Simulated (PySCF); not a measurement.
Rn: ionisation energy

Rn [Rn] (1S) → Rn⁺ [Xe] 4f14 5d10 6s2 6p5 (2P), as a difference of total energies. Computed with PySCF 2.14 in aug-cc-pVTZ-PP with one added diffuse shell each of d, f type with ECP60MDF (6s5p5d3f, 67 functions), with a scalar-relativistic core potential. Correlated levels: valence: 5s2 5p6 5d10 frozen. The calculations carry no spin-orbit coupling.

```tsv
method	ionisation energy (eV)
UHF	10.768
MP2 (valence)	11.545
SCS-MP2 (valence)	11.486
CCSD (valence)	11.474
CCSD(T) (valence)	11.518
```

Q: How much does correlation contribute at CCSD(T) (valence)?

A: 11.518 − (10.768) = 0.750 eV, measured against UHF.

The reference lies between the lowest fine-structure levels, while these numbers refer to the centres of the terms.

Errors of the correlated levels include the incompleteness of this basis and the frozen core.

For comparison: 10.748 eV (measured; NIST Atomic Spectra Database, ionization energies).
